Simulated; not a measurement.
```yaml
crystal:
  periodic: [false, false, false]
  atoms:
    - {symbol: C, position_ang: [-3.885886, 1.457291, -1.021669]}
    - {symbol: O, position_ang: [-3.123873, 1.319713, 0.162531]}
    - {symbol: C, position_ang: [-2.358400, 0.206070, 0.314281]}
    - {symbol: C, position_ang: [-2.263063, -0.834556, -0.633013]}
    - {symbol: C, position_ang: [-1.441535, -1.946442, -0.374573]}
    - {symbol: C, position_ang: [-0.719271, -2.019728, 0.822354]}
    - {symbol: I, position_ang: [0.558490, -3.671089, 1.185058]}
    - {symbol: C, position_ang: [2.257754, -0.766648, 0.222155]}
    - {symbol: C, position_ang: [3.582350, -0.735492, 0.623407]}
    - {symbol: C, position_ang: [4.330294, 0.405781, 0.256022]}
    - {symbol: C, position_ang: [3.725534, 1.437288, -0.482184]}
    - {symbol: C, position_ang: [2.375239, 1.347908, -0.862743]}
    - {symbol: C, position_ang: [1.608418, 0.217026, -0.504607]}
    - {symbol: C, position_ang: [-0.804978, -0.984685, 1.771265]}
    - {symbol: C, position_ang: [-1.621369, 0.119103, 1.516324]}
    - {symbol: H, position_ang: [-4.627899, 0.634599, -1.137205]}
    - {symbol: H, position_ang: [-3.242062, 1.485808, -1.930311]}
    - {symbol: H, position_ang: [-4.427089, 2.417915, -0.936721]}
    - {symbol: H, position_ang: [-2.822774, -0.797521, -1.577367]}
    - {symbol: H, position_ang: [-1.371405, -2.751488, -1.119929]}
    - {symbol: H, position_ang: [4.042097, -1.553521, 1.200847]}
    - {symbol: H, position_ang: [5.389539, 0.483921, 0.550741]}
    - {symbol: H, position_ang: [4.315055, 2.323303, -0.764632]}
    - {symbol: H, position_ang: [1.908569, 2.162275, -1.440358]}
    - {symbol: H, position_ang: [0.546202, 0.135203, -0.786607]}
    - {symbol: H, position_ang: [-0.227138, -1.033640, 2.705101]}
    - {symbol: H, position_ang: [-1.702823, 0.941606, 2.241812]}
basis:
  gaussian: {orbitals: def2-TZVP, initial_orbitals: start.molden}
magnetization: {spin_polarized: true, initial_magnetization: 1}
hamiltonian: {xc: pbe0, dispersion: d4}
scf: {omitted_lower_state_checks: [starts]}
output: {orbitals: {seedname: orbitals}}
```

The file start.molden holds the orbitals of an earlier run on this structure, at another level or in another basis.

```sh
$ dft run in.yaml --threads 6 --pin off --events-out ev --progress --plain --max-ram 7833MiB
```

Does this run fit into the memory that it is given?

No. It has 556 basis functions, and the program plans for 10 GiB where 8 GiB are given.

The PBE0-D4/def2-TZVP single point behind this (27 atoms in its input) lasted 7.5 s of wall time on 6 threads of Intel Xeon Platinum 8488C. The host was shared, and the program was a development build.
